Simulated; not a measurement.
**Nudged elastic band run: F2HOSi**

input.yaml

```yaml
crystal:
  periodic: [false, false, false]
  atoms:
    - { symbol: O, position_ang: [0.186945, 1.108331, -0.270936] }
    - { symbol: Si, position_ang: [-0.075307, -0.338225, 0.513837] }
    - { symbol: F, position_ang: [1.411606, -0.978171, 0.738182] }
    - { symbol: F, position_ang: [-0.910054, -1.374145, -0.44923] }
    - { symbol: H, position_ang: [-0.613179, 1.58221, -0.531843] }
magnetization:
  spin_polarized: true
  initial_magnetization: 1
basis:
  gaussian: { orbitals: cc-pVDZ }
hamiltonian:
  xc: pbe0
  dispersion: d4
neb:
  order_check: false
  images: 5
  f_tol: 0.05
  max_iterations: 46
  final_atoms:
    - { symbol: O, position_ang: [0.02003093, 1.15454318, 0.04391643] }
    - { symbol: Si, position_ang: [0.32917079, -0.45431708, -0.26097323] }
    - { symbol: F, position_ang: [1.29152042, -0.94289038, 0.96626033] }
    - { symbol: F, position_ang: [-1.05378177, -1.33618439, -0.17314743] }
    - { symbol: H, position_ang: [-0.58692937, 1.57884867, -0.5760461] }
  initial_path:
    images:
      - { positions_ang: [[0.186945, 1.108331, -0.270936], [-0.075307, -0.338225, 0.513837], [1.411606, -0.978171, 0.738182], [-0.910054, -1.374145, -0.44923], [-0.613179, 1.58221, -0.531843]] }
      - { positions_ang: [[0.0201798, 1.10175727, -0.14952186], [-0.03372468, -0.38042675, 0.40108202], [1.44505446, -0.91525486, 0.74401271], [-0.97567493, -1.40141452, -0.41125535], [-0.45582365, 1.59533886, -0.58430753]] }
      - { positions_ang: [[-0.14658539, 1.09518354, -0.02810772], [0.00785764, -0.42262849, 0.28832705], [1.47850293, -0.85233873, 0.74984342], [-1.04129587, -1.42868403, -0.37328069], [-0.2984683, 1.60846771, -0.63677205]] }
      - { positions_ang: [[-0.31335059, 1.08860981, 0.09330642], [0.04943995, -0.46483024, 0.17557207], [1.51195139, -0.78942259, 0.75567414], [-1.1069168, -1.45595355, -0.33530604], [-0.14111295, 1.62159657, -0.68923658]] }
      - { positions_ang: [[-0.20222342, 1.1105876, 0.07684309], [0.14268357, -0.46132585, 0.03005697], [1.4384744, -0.84057852, 0.82586953], [-1.08920512, -1.4160305, -0.28125317], [-0.28971843, 1.60734727, -0.65150642]] }
      - { positions_ang: [[-0.09109624, 1.13256539, 0.06037976], [0.23592718, -0.45782147, -0.11545813], [1.36499741, -0.89173445, 0.89606493], [-1.07149345, -1.37610744, -0.2272003], [-0.4383239, 1.59309797, -0.61377626]] }
      - { positions_ang: [[0.02003093, 1.15454318, 0.04391643], [0.32917079, -0.45431708, -0.26097323], [1.29152042, -0.94289038, 0.96626033], [-1.05378177, -1.33618439, -0.17314743], [-0.58692937, 1.57884867, -0.5760461]] }
```

Launched with:

```bash
$ dft run input.yaml --threads 1 --pin off --max-ram 2048MiB --backend cpu --events-out ev --progress --plain --runs-dir out
```

Output, in part (warnings, iteration lines):

```
NEB end point (image 0): max|allowed force component| = 4.500e-3 eV/Å (the criterion of neb.relax_end_points is 1.000e-2)
NEB end point (image 6): max|allowed force component| = 2.896e-3 eV/Å (the criterion of neb.relax_end_points is 1.000e-2)
NEB iter   1: max|band force component| = 1.042e1 eV/Å  barrier→ = 2.0605 eV  barrier← = 2.0605 eV  Δτ_max = 0.1913 Å  (210 SCF iters)
NEB iter   2: max|band force component| = 1.653e0 eV/Å  barrier→ = 1.3897 eV  barrier← = 1.3897 eV  Δτ_max = 0.1700 Å  (163 SCF iters)
NEB iter   3: max|band force component| = 7.771e-1 eV/Å  barrier→ = 1.3391 eV  barrier← = 1.3391 eV  Δτ_max = 0.1927 Å  (151 SCF iters)
NEB iter   4: max|band force component| = 8.699e-1 eV/Å  barrier→ = 0.8151 eV  barrier← = 0.8151 eV  Δτ_max = 0.1020 Å  (156 SCF iters)
NEB iter   5: max|band force component| = 9.550e-1 eV/Å  barrier→ = 0.5705 eV  barrier← = 0.5705 eV  Δτ_max = 0.0504 Å  (152 SCF iters)
NEB iter   6: max|band force component| = 8.552e-1 eV/Å  barrier→ = 0.4824 eV  barrier← = 0.4824 eV  Δτ_max = 0.0500 Å  (154 SCF iters)
NEB iter   7: max|band force component| = 8.055e-1 eV/Å  barrier→ = 0.4128 eV  barrier← = 0.4128 eV  Δτ_max = 0.0251 Å  (154 SCF iters)
NEB iter   8: max|band force component| = 5.858e-1 eV/Å  barrier→ = 0.4229 eV  barrier← = 0.4229 eV  Δτ_max = 0.0498 Å  (154 SCF iters)
NEB iter   9: max|band force component| = 2.423e0 eV/Å  barrier→ = 0.3697 eV  barrier← = 0.3697 eV  CI = image 4  Δτ_max = 0.1000 Å  (150 SCF iters)
NEB iter  10: max|band force component| = 2.025e0 eV/Å  barrier→ = 0.2677 eV  barrier← = 0.2677 eV  CI = image 3  Δτ_max = 0.1930 Å  (150 SCF iters)
NEB iter  11: max|band force component| = 2.521e0 eV/Å  barrier→ = 0.7620 eV  barrier← = 0.7620 eV  CI = image 3  Δτ_max = 0.1886 Å  (150 SCF iters)
NEB iter  12: max|band force component| = 1.979e0 eV/Å  barrier→ = 0.8631 eV  barrier← = 0.8631 eV  CI = image 3  Δτ_max = 0.1940 Å  (157 SCF iters)
NEB iter  13: max|band force component| = 2.522e0 eV/Å  barrier→ = 0.5051 eV  barrier← = 0.5051 eV  CI = image 3  Δτ_max = 0.1802 Å  (158 SCF iters)
NEB iter  14: max|band force component| = 2.870e0 eV/Å  barrier→ = 0.6168 eV  barrier← = 0.6168 eV  CI = image 4  Δτ_max = 0.2000 Å  (156 SCF iters)
NEB iter  15: max|band force component| = 1.277e0 eV/Å  barrier→ = 0.1719 eV  barrier← = 0.1719 eV  CI = image 4  Δτ_max = 0.1863 Å  (159 SCF iters)
NEB iter  16: max|band force component| = 1.041e0 eV/Å  barrier→ = 0.1866 eV  barrier← = 0.1866 eV  CI = image 3  Δτ_max = 0.1876 Å  (157 SCF iters)
NEB iter  17: max|band force component| = 1.403e0 eV/Å  barrier→ = 0.1634 eV  barrier← = 0.1633 eV  CI = image 3  Δτ_max = 0.1974 Å  (163 SCF iters)
NEB iter  18: max|band force component| = 1.011e0 eV/Å  barrier→ = 0.1094 eV  barrier← = 0.1094 eV  CI = image 3  Δτ_max = 0.1982 Å  (161 SCF iters)
NEB iter  19: max|band force component| = 4.082e-1 eV/Å  barrier→ = 0.0359 eV  barrier← = 0.0359 eV  CI = image 1  Δτ_max = 0.1919 Å  (153 SCF iters)
NEB iter  20: max|band force component| = 1.190e0 eV/Å  barrier→ = 0.3062 eV  barrier← = 0.3062 eV  CI = image 3  Δτ_max = 0.1004 Å  (156 SCF iters)
NEB iter  21: max|band force component| = 1.083e0 eV/Å  barrier→ = 0.2390 eV  barrier← = 0.2390 eV  CI = image 3  Δτ_max = 0.1985 Å  (151 SCF iters)
NEB iter  22: max|band force component| = 1.434e0 eV/Å  barrier→ = 0.2179 eV  barrier← = 0.2179 eV  CI = image 3  Δτ_max = 0.0934 Å  (153 SCF iters)
NEB iter  23: max|band force component| = 1.610e0 eV/Å  barrier→ = 0.3139 eV  barrier← = 0.3139 eV  CI = image 3  Δτ_max = 0.1937 Å  (155 SCF iters)
NEB iter  24: max|band force component| = 1.539e0 eV/Å  barrier→ = 0.3160 eV  barrier← = 0.3160 eV  CI = image 3  Δτ_max = 0.1973 Å  (157 SCF iters)
NEB iter  25: max|band force component| = 1.582e0 eV/Å  barrier→ = 0.2920 eV  barrier← = 0.2920 eV  CI = image 3  Δτ_max = 0.0550 Å  (151 SCF iters)
NEB iter  26: max|band force component| = 1.685e0 eV/Å  barrier→ = 0.3817 eV  barrier← = 0.3817 eV  CI = image 3  Δτ_max = 0.1504 Å  (147 SCF iters)
NEB iter  27: max|band force component| = 2.033e0 eV/Å  barrier→ = 0.4752 eV  barrier← = 0.4752 eV  CI = image 3  Δτ_max = 0.1938 Å  (151 SCF iters)
NEB iter  28: max|band force component| = 2.253e0 eV/Å  barrier→ = 0.5892 eV  barrier← = 0.5892 eV  CI = image 3  Δτ_max = 0.1991 Å  (151 SCF iters)
NEB iter  29: max|band force component| = 2.291e0 eV/Å  barrier→ = 0.6049 eV  barrier← = 0.6049 eV  CI = image 3  Δτ_max = 0.0656 Å  (152 SCF iters)
NEB iter  30: max|band force component| = 2.586e0 eV/Å  barrier→ = 0.8031 eV  barrier← = 0.8031 eV  CI = image 3  Δτ_max = 0.1948 Å  (145 SCF iters)
NEB iter  31: max|band force component| = 2.829e0 eV/Å  barrier→ = 0.8123 eV  barrier← = 0.8122 eV  CI = image 3  Δτ_max = 0.1635 Å  (154 SCF iters)
NEB iter  32: max|band force component| = 2.462e0 eV/Å  barrier→ = 0.8351 eV  barrier← = 0.8351 eV  CI = image 3  Δτ_max = 0.1960 Å  (151 SCF iters)
NEB iter  33: max|band force component| = 2.794e0 eV/Å  barrier→ = 1.1745 eV  barrier← = 1.1745 eV  CI = image 3  Δτ_max = 0.1967 Å  (154 SCF iters)
NEB iter  34: max|band force component| = 3.129e0 eV/Å  barrier→ = 1.2701 eV  barrier← = 1.2701 eV  CI = image 3  Δτ_max = 0.1057 Å  (153 SCF iters)
NEB iter  35: max|band force component| = 3.318e0 eV/Å  barrier→ = 1.4844 eV  barrier← = 1.4844 eV  CI = image 3  Δτ_max = 0.0676 Å  (153 SCF iters)
NEB iter  36: max|band force component| = 3.389e0 eV/Å  barrier→ = 1.5368 eV  barrier← = 1.5368 eV  CI = image 3  Δτ_max = 0.1998 Å  (144 SCF iters)
NEB iter  37: max|band force component| = 2.931e0 eV/Å  barrier→ = 1.8143 eV  barrier← = 1.8143 eV  CI = image 3  Δτ_max = 0.2000 Å  (155 SCF iters)
NEB iter  38: max|band force component| = 2.544e0 eV/Å  barrier→ = 2.6335 eV  barrier← = 2.6335 eV  CI = image 3  Δτ_max = 0.1966 Å  (162 SCF iters)
NEB iter  39: max|band force component| = 1.911e0 eV/Å  barrier→ = 3.1992 eV  barrier← = 3.1992 eV  CI = image 3  Δτ_max = 0.1943 Å  (170 SCF iters)
NEB iter  40: max|band force component| = 1.552e0 eV/Å  barrier→ = 2.9319 eV  barrier← = 2.9319 eV  CI = image 3  Δτ_max = 0.2000 Å  (160 SCF iters)
NEB iter  41: max|band force component| = 1.320e0 eV/Å  barrier→ = 3.3106 eV  barrier← = 3.3106 eV  CI = image 3  Δτ_max = 0.2000 Å  (166 SCF iters)
NEB iter  42: max|band force component| = 1.105e0 eV/Å  barrier→ = 3.1246 eV  barrier← = 3.1246 eV  CI = image 3  Δτ_max = 0.1734 Å  (161 SCF iters)
NEB iter  43: max|band force component| = 2.873e0 eV/Å  barrier→ = 2.8312 eV  barrier← = 2.8312 eV  CI = image 3  Δτ_max = 0.2000 Å  (161 SCF iters)
NEB iter  44: max|band force component| = 3.643e0 eV/Å  barrier→ = 2.5510 eV  barrier← = 2.5510 eV  CI = image 3  Δτ_max = 0.1526 Å  (154 SCF iters)
NEB iter  45: max|band force component| = 2.842e0 eV/Å  barrier→ = 2.2588 eV  barrier← = 2.2588 eV  CI = image 3  Δτ_max = 0.0902 Å  (161 SCF iters)
NEB iter  46: max|band force component| = 2.096e0 eV/Å  barrier→ = 2.0772 eV  barrier← = 2.0772 eV  CI = image 3  Δτ_max = 0.1946 Å  (162 SCF iters)
Error: NEB band did not converge after 46 iterations: max|band force component| = 2.10e0 eV/Å (threshold 5.0e-2); raise `neb.max_iterations` in a new run, which can start from the last band evaluated (`neb.initial_path`, with `crystal.atoms` and `neb.final_atoms` set to its first and last images), …
```

The run ended unconverged. The band didn't meet its force threshold, so its energies are provisional: the largest band force was still 2.10 eV/Å, and over the last iterations the top moved between 2.08 and 2.55 eV.

Final band (atoms are numbered from 1 in the order of the input):

```json
{"image": "0", "path coordinate (Å)": "0.00", "energy (eV)": "0.00", "height of Si2 over the plane of its neighbours (Å)": "-0.60"}
{"image": "1", "path coordinate (Å)": "1.03", "energy (eV)": "0.04", "height of Si2 over the plane of its neighbours (Å)": "-0.57"}
{"image": "2", "path coordinate (Å)": "2.06", "energy (eV)": "0.01", "height of Si2 over the plane of its neighbours (Å)": "-0.60"}
{"image": "3", "path coordinate (Å)": "3.09", "energy (eV)": "2.08", "height of Si2 over the plane of its neighbours (Å)": "0.04"}
{"image": "4", "path coordinate (Å)": "3.93", "energy (eV)": "0.02", "height of Si2 over the plane of its neighbours (Å)": "0.58"}
{"image": "5", "path coordinate (Å)": "4.77", "energy (eV)": "0.01", "height of Si2 over the plane of its neighbours (Å)": "0.60"}
{"image": "6", "path coordinate (Å)": "5.61", "energy (eV)": "0.00", "height of Si2 over the plane of its neighbours (Å)": "0.60"}
```

The run took 22 min on 1 CPU thread of a shared host.
